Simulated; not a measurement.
Reactions of C3H10Se3Si, SMILES `C[Se][SiH]([Se]C)[Se]C`.

Calculated with an electronic-structure code (gas phase, PBE0-D4/def2-TZVP geometries, no zero-point term in ΔE). CCSD(T)/CBS adds triple-zeta CCSD(T) − MP2 to the extrapolated MP2 energy (def2 sets, frozen cores). This one scheme is used for every species, atoms too. For atomizations the MP2-based limit and the directly extrapolated one differ by several kJ/mol either way, and by 10 to 25 for some Ge, Se and Sn compounds, so smaller differences from it don't rank the levels. No spin–orbit coupling; open shells (•) take unrestricted orbitals. Spin–orbit coupling would lower the free atoms: a little for C, Si; clearly for Se. For As, Se outer-core shells are correlated without core-valence functions, so the limit isn't a true one: a few kJ/mol of doubt a bond, and 10 to 20 or more in all where bonds break to atoms. Scalar relativity is left out up to krypton. One conformer a species, not always the lowest.

Question: Order these by ΔE at CCSD(T)/CBS, lowest first. (An estimate is asked.)
A. `C[Se][SiH]([Se]C)[Se]C` + `C[Se]CO` → `C[Se][Si]([Se]C)([Se]C)[Se]C` + CH₃OH
B. `C[Se][SiH]([Se]C)[Se]C` + `CC#N` → `C[Se]CC#N` + `C[Se][SiH2][Se]C`
C. `C[Se][SiH]([Se]C)[Se]C` + `[AsH3]` → `C[Se][AsH2]` + `C[Se][SiH2][Se]C`
D. `C[Se][SiH]([Se]C)[Se]C` + `ClBCl` → `C[Se]B(Cl)Cl` + `C[Se][SiH2][Se]C`
E. `C[Se][SiH]([Se]C)[Se]C` + `C[SeH]` → `C[Se][Se]C` + `C[Se][SiH2][Se]C`
F. `C[Se][SiH]([Se]C)[Se]C` → 3 C• + 10 H• + 3 Se• + Si•

Answer: A (-115.7 kJ/mol), D (+9.3 kJ/mol), C (+48.5 kJ/mol), E (+57.1 kJ/mol), B (+129.4 kJ/mol), F (+5897.9 kJ/mol).

Largest T1 diagnostic: 0.012, for `CC#N`.

Wall times of runs on species here (4 to 21 atoms): PBE0-D4/def2-TZVP relaxation (13 runs), 1.4 to 50 s each on 2 to 11 threads, plus one NVIDIA H100 GPU for 3 of the runs; PBE0-D4/def2-TZVP vibrational analysis (8 runs), 4.7 s to 2.1 min each on 2 to 4 threads. They ran on various AMD EPYC, Arm Neoverse and Intel Xeon processors (where recorded). Some hosts and some GPUs were shared, and the program was a development build.
